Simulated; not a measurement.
Values are calculated unless marked as measured or tabulated.
Se III, 32 electrons, occupied as [Ar] 3d10 4s2 4p2. Code: a radial shooting solver on a logarithmic mesh with Libxc functionals. Model: scalar-relativistic Kohn-Sham, PBEsol, spin-polarised, spherical densities, finite nucleus; open shells are filled with parallel spins first; Fermi nuclear charge, rms radius 4.14 fm.

Normalised radial functions P(r) = r R(r), r in bohr:

r	4s up	4s down	4p up
0.004043	0.0626	0.0635	0.0023
0.005393	0.0788	0.0799	0.0040
0.007192	0.0975	0.0988	0.0067
0.009593	0.1177	0.1193	0.0113
0.01279	0.1373	0.1392	0.0187
0.01707	0.1523	0.1544	0.0305
0.02276	0.1564	0.1586	0.0486
0.03036	0.1409	0.1428	0.0751
0.04049	0.0961	0.0975	0.1111
0.054	0.0161	0.0163	0.1548
0.07203	-0.0936	-0.0949	0.1980
0.09607	-0.2055	-0.2084	0.2228
0.1281	-0.2660	-0.2697	0.2019
0.1709	-0.2115	-0.2143	0.1086
0.2279	-0.0154	-0.0154	-0.0590
0.304	0.2531	0.2569	-0.2504
0.4055	0.4239	0.4295	-0.3626
0.5408	0.3281	0.3309	-0.2936
0.7213	-0.0479	-0.0520	-0.0241
0.962	-0.5207	-0.5306	0.3514
1.283	-0.8334	-0.8390	0.6724
1.711	-0.8324	-0.8270	0.7932
2.283	-0.5682	-0.5618	0.6628
3.044	-0.2562	-0.2585	0.3872
4.06	-0.0715	-0.0748	0.1515
5.416	-0.0109	-0.0120	0.0359
7.223	-0.0007	-0.0009	0.0044
9.634	0.0000	0.0000	0.0002
12.85	0.0000	0.0000	0.0000

4s up: eigenvalue -38.554 eV, 3 radial nodes at r = 0.0566, 0.232, 0.700 bohr, <r> = 1.69 bohr, 90 % of the charge inside 2.48 bohr. 4s down: eigenvalue -36.320 eV, 3 radial nodes at r = 0.0566, 0.232, 0.699 bohr, <r> = 1.69 bohr, 90 % of the charge inside 2.49 bohr. 4p up: eigenvalue -26.381 eV, 2 radial nodes at r = 0.208, 0.736 bohr, <r> = 1.97 bohr, 90 % of the charge inside 2.93 bohr.

The run behind this took 0.19 s on one thread (processor not recorded).
